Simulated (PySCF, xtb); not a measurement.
Ga(H)(OH)2(SH2) (GaH5O2S), SMILES S.[OH][GaH][OH] (of its parts, which are bonded in the computed structure), neutral, multiplicity 1. Other conformers were not sampled.

Harmonic wavenumbers (cm⁻¹) from GFN2-xTB run with xtb 6.7.1 at its own minimum, in rising order: 77, 123, 162, 180, 188, 270, 282, 392, 412, 438, 467, 490, 542, 570, 603, 1112, 1841, 2413, 2431, 3700, 3716.

Task: What does PySCF with B3LYP-D3(BJ)/def2-SVP give at its own minimum? (Estimate from the structure and the level; the computed values follow.)

Result: 65, 118, 139, 186, 210, 285, 330, 373, 399, 538, 586, 659, 682, 791, 828, 1207, 2008, 2623, 2678, 3836, 3853. Paired by order, the mean absolute difference is 101 cm⁻¹ and the zero-point energies are 29.2 and 32.0 kcal/mol.
